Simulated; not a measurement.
Ta+, 72 electrons, occupied as [Xe] 4f14 5d3 7s1 (not the ground configuration). Method: Dirac Kohn-Sham, AM05, spin-unpolarised, spherical densities, point nucleus; open shells fill j = l - 1/2 first; computed with a radial shooting solver on a logarithmic mesh with Libxc functionals.

Normalised radial functions P(r) = r R(r) (large component), r in bohr:

| r | 5p1/2 | 4f5/2 | 7s1/2 |
|---|---|---|---|
| 0.001558 | 0.0093 | 0.0000 | 0.0132 |
| 0.002163 | 0.0136 | 0.0000 | 0.0166 |
| 0.003003 | 0.0201 | 0.0000 | 0.0203 |
| 0.004168 | 0.0303 | 0.0000 | 0.0241 |
| 0.005786 | 0.0460 | 0.0000 | 0.0273 |
| 0.008032 | 0.0698 | 0.0000 | 0.0286 |
| 0.01115 | 0.1043 | 0.0001 | 0.0262 |
| 0.01548 | 0.1506 | 0.0004 | 0.0179 |
| 0.02149 | 0.2044 | 0.0013 | 0.0021 |
| 0.02983 | 0.2493 | 0.0041 | -0.0196 |
| 0.04141 | 0.2503 | 0.0121 | -0.0395 |
| 0.05748 | 0.1595 | 0.0341 | -0.0429 |
| 0.0798 | -0.0458 | 0.0883 | -0.0154 |
| 0.1108 | -0.2877 | 0.2067 | 0.0355 |
| 0.1538 | -0.3537 | 0.4252 | 0.0640 |
| 0.2135 | -0.0595 | 0.7462 | 0.0193 |
| 0.2963 | 0.4119 | 1.0836 | -0.0691 |
| 0.4114 | 0.5003 | 1.2679 | -0.0805 |
| 0.5711 | -0.0608 | 1.1844 | 0.0346 |
| 0.7864 | -0.7764 | 0.8997 | 0.1417 |
| 1.092 | -1.0500 | 0.5511 | 0.0897 |
| 1.515 | -0.7731 | 0.2697 | -0.1058 |
| 2.104 | -0.3453 | 0.1014 | -0.2495 |
| 2.92 | -0.0891 | 0.0270 | -0.1572 |
| 4.054 | -0.0114 | 0.0044 | 0.1499 |
| 5.628 | -0.0006 | 0.0004 | 0.4329 |
| 7.813 | 0.0000 | 0.0000 | 0.4129 |
| 10.85 | 0.0000 | 0.0000 | 0.1650 |
| 15.06 | 0.0000 | 0.0000 | 0.0274 |
| 20.9 | 0.0000 | 0.0000 | 0.0015 |

5p1/2: eigenvalue -56.459 eV, 3 radial nodes at r = 0.0750, 0.223, 0.556 bohr, <r> = 1.22 bohr, 90 % of the charge inside 1.79 bohr. 4f5/2: eigenvalue -36.445 eV, 0 radial nodes, <r> = 0.634 bohr, 90 % of the charge inside 1.06 bohr. 7s1/2: eigenvalue -4.938 eV, 6 radial nodes at r = 0.0223, 0.0887, 0.230, 0.528, 1.29, 3.51 bohr, <r> = 6.79 bohr, 90 % of the charge inside 9.43 bohr.

Time and hardware: the calculation behind this took 0.39 s of wall time on one thread (processor not recorded).
